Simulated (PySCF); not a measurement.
PySCF was given this input:
```python
from pyscf import gto, scf, dft

mol = gto.Mole()
mol.atom = '''
    B     0.000000    0.000000    0.000000
'''
mol.basis = 'aug-cc-pvdz'
mol.charge = 0
mol.spin = 1
mol.verbose = 4
mol.build()

mf = dft.UKS(mol)
mf.xc = 'b3lyp'
mf.kernel()
```

### Question
What does this run give for the number of basis functions, <S^2>, total energy, dipole moment, HOMO energy?

### Answer

```
Quantity                         Value
-------------------------  -----------
number of basis functions           23
<S^2>                            0.753
total energy               -24.6616 Eh
dipole moment                   0.00 D
HOMO energy                   -5.16 eV
```

These values belong to the state on which the SCF converged, which isn't shown to be the lowest.
